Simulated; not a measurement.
Es II, configuration [Rn] 5f11 7s1.

Method: scalar-relativistic Kohn-Sham, r2SCAN, spin-unpolarised, spherical densities, finite nucleus; meta-GGA in the generalised Kohn-Sham scheme; Fermi nuclear charge, rms radius 5.85 fm (estimated from 0.836 A^(1/3) + 0.57 fm); computed with a radial shooting solver on a logarithmic mesh with Libxc functionals.

Energy parts (Ry):
| part | energy |
|---|---|
| total | -67596.5845 |
| kinetic | 82150.8884 |
| electron-nucleus | -173523.9132 |
| Hartree | 24856.5575 |
| exchange-correlation | -1080.1172 |

Orbitals (lengths in bohr, moments of r in powers of bohr; <r^-3> diverges for s and p1/2):
| orbital | occ. | eigenvalue (Ry) | <r^-3> | <r^2> |
|---|---|---|---|---|
| 1s | 2 | -10226.82 | - | 0.0002114 |
| 2s | 2 | -1971.346 | - | 0.003124 |
| 2p | 6 | -1591.870 | 65370 | 0.002917 |
| 3s | 2 | -510.7166 | - | 0.02003 |
| 3p | 6 | -406.8386 | 16360 | 0.02217 |
| 3d | 10 | -326.4479 | 1685 | 0.01862 |
| 4s | 2 | -136.4836 | - | 0.09096 |
| 4p | 6 | -102.5620 | 4474 | 0.1083 |
| 4d | 10 | -71.77867 | 426.6 | 0.1173 |
| 4f | 14 | -40.49771 | 97.88 | 0.1118 |
| 5s | 2 | -31.63046 | - | 0.3757 |
| 5p | 6 | -20.85516 | 1128 | 0.4828 |
| 5d | 10 | -10.35408 | 90.67 | 0.6535 |
| 5f | 11 | -0.83109 | 10.54 | 1.650 |
| 6s | 2 | -4.85595 | - | 1.842 |
| 6p | 6 | -2.36436 | 167.0 | 2.981 |
| 7s | 1 | -0.67947 | - | 14.59 |

The highest occupied level is 7s at -9.245 eV. For comparison, the ionisation energy in NIST's Atomic Spectra Database is 12.2 eV (semi-empirical). In exact Kohn-Sham theory the highest level is minus the ionisation energy, but local and semilocal functionals leave it too shallow, through self-interaction and a potential that decays too fast; potentials with the right tail come closer. The electron density at the nucleus is 1.255e+07 e/bohr^3 (large components only). Summed over all electrons, <r^2> = 68.45 bohr^2, which gives a Langevin (diamagnetic) susceptibility term of -54.2 x 10^-6 cm^3/mol.

Beside tabulated values, note that spin-unpolarised runs miss the spin-polarisation part of the exchange energy of open shells, and scalar-relativistic runs lack spin-orbit coupling.

Run time: the calculation behind this needed 0.17 s of wall time on one thread (processor not recorded).
